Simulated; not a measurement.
Reactions of `B[SiH2]OCC`.

Computed with an electronic-structure code on PBE0-D4/def2-TZVP structures; ΔE is electronic, products minus reactants. CCSD(T)/CBS adds triple-zeta CCSD(T) − MP2 to the extrapolated MP2 energy (def2 sets, frozen cores). This one scheme is used for every species. DFT in def2-TZVPP. B3LYP here is the variant with VWN-RPA as its local correlation; programs differ in this. def2 core potentials past Kr. For In outer-core shells are correlated without core-valence functions, which leaves a few kJ/mol of doubt a bond. Each species was taken in one conformer, which may not be the lowest. Close contacts that the SMILES don't draw, and that count in the energies: Cl···B 2.10 Å in `B[SiH2][SiH2][SiH2]Cl`.

```
                                                             reaction  B3LYP-D4 (kJ/mol)
              `B[SiH2]OCC` + `BO[SiH2]C` → `BO[SiH2]B` + `CCO[SiH2]C`                  1
              `B[SiH2]OCC` + `C#COC(C)F` → `BC(F)OC#C` + `CCO[SiH2]C`                -33
     `B[SiH2]OCC` + `[F][InH][F]` → `C[CH2][In]([F])[F]` + `B[SiH2]O`                -58
`B[SiH2]OCC` + `CB[SiH2][SiH2]Cl` → `B[SiH2][SiH2][SiH2]Cl` + `CBOCC`               -111
                    `B[SiH2]OCC` + `BC(C)C` → `BCC(B)C` + `CCO[SiH3]`                -36
                    `B[SiH2]OCC` + `OB1CO1` → `BOB1CO1` + `CCO[SiH3]`               -147
                           `B[SiH2]OCC` + CH₃SH → `B[SiH2]CS` + `CCO`                 98
         `B[SiH2]OCC` + `[F][AlH][SH]` → `C[S][AlH][F]` + `B[SiH2]OC`                 29
                              `B[SiH2]OCC` + NH₃ → `B[SiH2]N` + `CCO`                 47
                      `B[SiH2]OCC` + `C=CNC` → `CCO[SiH2]C` + `BNC=C`               -254
```

(1) Give the CCSD(T)/CBS values in the same order. (Best estimate.)

Largest T1 diagnostic: 0.017, for `[F][InH][F]`.

Results:

(1) Computed: 1, -31, -69, -113, -48, -145, 93, 32, 46, -257 kJ/mol.

Wall-clock times of runs on species here (4 to 15 atoms): PBE0-D4/def2-TZVPP single point (27 runs), 0.35 to 6.5 s each on 2 to 4 threads, plus one NVIDIA H100 GPU for one of the runs; CCSD(T)/def2-TZVPP single point (27 runs), 1.4 s to 10 min each on 2 to 4 threads, plus one NVIDIA H100 GPU for 2 of the runs. They ran on various AMD EPYC, Arm Neoverse and Intel Xeon processors (where recorded). Some hosts and some GPUs were shared, so the times are rough. The program was a development build.
